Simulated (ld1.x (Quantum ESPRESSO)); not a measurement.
# Re: TM pseudisation with LDA (PZ), fully relativistic reference atom.

ld1.x (Quantum ESPRESSO) 7.5 was run on this input:

```
&input
   title='Re', zed=75., rel=2, dft='PZ', iswitch=3,
   config='[Xe] 4f14 5d5 6s1 6p1', rel_dist='average',
   nld=7, rlderiv=3.00, eminld=-5.0, emaxld=5.0, deld=0.02
 /
 &inputp
   pseudotype=2, tm=.true., lloc=1,
   nlcc=.false.,
   file_pseudopw='Re.UPF', file_wfcaegen='ae.wfc', file_wfcncgen='nc.wfc', file_beta='beta', file_chi='chi'
 /
4
6S  1  0   1.00   0.00  2.75  2.75  0.0
5D  3  2   5.00   0.00  2.35  2.35  0.0
4F  4  3  14.00   0.00  0.75  0.75  0.0
6P  2  1   1.00   0.00  2.55  2.55  0.0
 &test
   configts(1)='4f14 5d5 6s1 6p1'
 /
```

Command:

```bash
ld1.x < Re.in > Re.out
```

The program printed (shortened: banner, matrices, multipoles, cross overlaps and the repeated all-electron block are left out):

```
[... start of the log left out ...]
     Fully relativistic calculation: |psi|^2

     Wfc 6S LC norm =  0.99994405 SC norm =  0.00005386 missing  0.00000209

     Wfc 5D LC norm =  0.99984876 SC norm =  0.00015121 missing  0.00000004

     Wfc 5D LC norm =  0.99986051 SC norm =  0.00013785 missing  0.00000164

     Wfc 4F LC norm =  0.99894744 SC norm =  0.00105256 missing  0.00000000

     Wfc 4F LC norm =  0.99897047 SC norm =  0.00102953 missing  0.00000000

      Wfc   6S  rcut= 2.739  Using Troullier-Martins method

      Wfc   5D  rcut= 2.357  Using Troullier-Martins method

      Wfc   5D  rcut= 2.357  Using Troullier-Martins method

      Wfc   4F  rcut= 0.746  Using Troullier-Martins method

      Wfc   4F  rcut= 0.746  Using Troullier-Martins method

     ------------------- End of pseudopotential generation -------------------

     Computing logarithmic derivative in   3.00802

       Warning: n=4, l=3 expected 0 nodes, found 1
       Setting wfc to zero for this iteration
       (This warning will only be printed once per wavefunction)

 %%%%%%%%%%%%%%%%%%%%%%%%%%%%%%%%%%%%%%%%%%%%%%%%%%%%%%%%%%%%%%%%%%%%%%%%%%%%%%
     Error in routine run_pseudo (1):
     Errors in PS-KS equation
 %%%%%%%%%%%%%%%%%%%%%%%%%%%%%%%%%%%%%%%%%%%%%%%%%%%%%%%%%%%%%%%%%%%%%%%%%%%%%%

     stopping ...
```

The run stopped because the pseudo-atom solver did not find the valence states with the expected number of nodes, which is the usual sign of a ghost state.

The run took about 1.4 s on one core of a shared server CPU.
